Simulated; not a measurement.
Results of a calculation; reference values are marked as such.
Ne V, 6 electrons, occupied as [He] 2s2 2p2 (the NIST ground configuration).

Level of theory: Dirac Kohn-Sham, LDA (Slater exchange, Perdew-Zunger correlation), spin-unpolarised, spherical densities, point nucleus; open shells fill j = l - 1/2 first (a radial shooting solver on a logarithmic mesh with Libxc functionals).

Energy parts (Ry):
part                      energy
total                 -239.98444
kinetic                239.95494
electron-nucleus      -533.54039
Hartree                 71.17550
exchange-correlation   -17.57448

Orbitals (lengths in bohr, moments of r in powers of bohr; r(90%) holds 90 % of the orbital's charge):
orbital  occ.  eigenvalue (Ry)  r(90%)     <r^4>
1s1/2       2        -69.60840   0.283  0.002959
2s1/2       2         -9.58273    1.19    0.8451
2p1/2       2         -8.03408    1.16    0.7696
2p3/2       0         -8.02112    1.16    0.7740

The highest occupied level is 2p1/2 at -109.31 eV. The density falls to 0.001 e/bohr^3 at r = 2.01 bohr. For comparison, the ionisation energy in NIST's Atomic Spectra Database is 126.25 eV (measured). In exact Kohn-Sham theory the highest level is minus the ionisation energy, but local and semilocal functionals leave it too shallow, through self-interaction and a potential that decays too fast; potentials with the right tail come closer.

Beside tabulated values, note that spin-unpolarised runs miss the spin-polarisation part of the exchange energy of open shells.

Cost: the run behind this took 0.03 s of wall time on one thread (processor not recorded).
